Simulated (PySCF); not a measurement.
What settings do to a single point of Yb(HCOO)2

The sound run of Yb(HCOO)2 (singlet in the valence; each metal's 4f electrons, 14 of them, lie in its core potential, out of spins and levels) uses PySCF 2.14.0, RKS PBE, Yb lcecp-0-SVP with ECP60, O def2-SVP, C def2-SVP, H def2-SVP; non-relativistic Hamiltonian with scalar-relativistic core potentials where named; density fitting; no spin-orbit coupling, grid (50, 194), threshold 1e-8 Eh and 55 cycles, at the relaxed geometry:

```xyz
9

Yb    0.0000    0.0000    0.0000
O     0.7966    0.7966    2.1253
O    -0.7966   -0.7966    2.1253
C     0.0000    0.0000    2.7214
H     0.0000    0.0000    3.8460
O     0.7966   -0.7966   -2.1253
O    -0.7966    0.7966   -2.1253
C     0.0000    0.0000   -2.7214
H     0.0000    0.0000   -3.8460
```

There Yb1 has a Mulliken charge of 0.86 e and the dipole about the centre of mass is 0.00 D. Each run below changes one thing and starts from free metal ions and neutral atoms unless it says otherwise; with 55 cycles, smearing, a level shift and second-order steps follow where DIIS fails, and their cycles count. Energy shifts count from the sound run. On f atoms grids over 110 angular points are at least (60, 302).

```tsv
change	outcome	cycles	energy shift (eV)	largest force component (eV/Å)	charge on Yb1 (e)	dipole about the centre of mass (D)
charge changed by -3, spin kept, limit 93 cycles	refused	–	–	–	–	–
all coordinates × 1.12	converged	9	3.50	4.26	0.94	0.00
grid (40, 110)	converged	9	0.0578	0.02	0.86	0.00
threshold 0.0001	converged	7	0.0000	0.00	0.86	0.00
```

(1) How does the run with this change end: start from the bare core Hamiltonian, limit 67 cycles?

Forces carry noise of the integration grid, about 0.01 to 0.03 eV/Å.

An lcecp potential fixes the number of 4f electrons, so in runs with it no electron can move into or out of that shell.

## Answers

(1) outcome converged, cycles 22, energy shift (eV) 0.0000, largest force component (eV/Å) 0.00, charge on Yb1 (e) 0.86, dipole about the centre of mass (D) 0.00.

Cost: 6 of the runs behind this (PySCF; inputs of 9 atoms) needed 9.5 to 66 s of wall time each (median 15 s), on 2 threads of Arm Neoverse N1. The hosts were shared with other jobs.
